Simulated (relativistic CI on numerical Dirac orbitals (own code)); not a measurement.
Hyperfine structure of Ac40+, mass number 227

Computed by Dirac-Coulomb-Breit CI, separate exchange-only KLI orbitals for each configuration, model QED (radiative potential, 1s self-energy scaled to tabulated hydrogen-like ionisation energies), unscaled Slater integrals (own radial code, finite nucleus).

Configurations in the expansion (outside the closed core [Ar] 3d10): 4s²4p⁶4d¹⁰4f³, 4s²4p⁶4d⁹4f⁴, 4s²4p⁶4d¹⁰4f²5s, 4s²4p⁵4d¹⁰4f⁴, 4s²4p⁶4d¹⁰4f²5p, 4s²4p⁶4d¹⁰4f5s², 4s4p⁶4d¹⁰4f⁴, 4s²4p⁶4d¹⁰4f5s5p, 4s²4p⁶4d¹⁰4f²5d, 4s²4p⁶4d⁹4f³5s, 4s²4p⁶4d⁹4f²5s², 4s²4p⁶4d¹⁰4f²6s, 4s4p⁶4d¹⁰4f²5s². Levels of other configurations are missing.

Nuclear spin I = 3/2, μ = 1.1 μN, Q = 1.74 b (tables of Stone and Pyykkö). The electronic factors are computed for point nuclear moments, without core polarisation or the Bohr-Weisskopf and QED corrections.

| Level | E (cm⁻¹) | A (MHz) | B (MHz) |
| --- | --- | --- | --- |
| 4s²4p⁶4d¹⁰4f³ ⁴I°9/2 | 0.0 | 7795 | 3190 |
| 4s²4p⁶4d¹⁰4f³ ⁴I°11/2 | 81011.4 | 6008 | 6090 |
| 4s²4p⁶4d¹⁰4f³ ⁴I°13/2 | 125063.5 | 5718 | 15100 |
| 4s²4p⁶4d¹⁰4f³ ⁴F°5/2 | 132872.2 | 5839 | -12300 |
| 4s²4p⁶4d¹⁰4f³ ²G°7/2 | 135524.7 | 5923 | -13300 |
| 4s²4p⁶4d¹⁰4f³ ⁴G°7/2 | 158641.9 | 4976 | 6920 |
| 4s²4p⁶4d¹⁰4f³ ⁴D°1/2 | 179482.6 | 15720 |  |

Levels with J = 0, under 50 % of one LS term, or S terms without an open s electron are left out. Small factors come from cancelling terms and can be off by tens of per cent or more.

At this charge energies of transitions that change n are usually good to better than 1 %, and those within a shell (Δn = 0) to a few per cent. Terms inside the open d or f shell come out 10 to 20 % too wide with unscaled integrals.

(1) Give the hyperfine levels of 4s²4p⁶4d¹⁰4f³ ⁴I°9/2 relative to its centre of gravity.

Answers

(1) With K = F(F + 1) − I(I + 1) − J(J + 1), E = AK/2 + B[¾K(K + 1) − I(I + 1)J(J + 1)]/[2I(2I − 1)J(2J − 1)]: F = 3: -62840, F = 4: -33790, F = 5: 4516, F = 6: 53410 MHz.

LS names give the leading component of a level, which can be under half, so a name can repeat, a term be missing and a line seem to break the LS rules.

Run time: the calculation behind this took 2.5 s of wall time on one thread (processor not recorded).
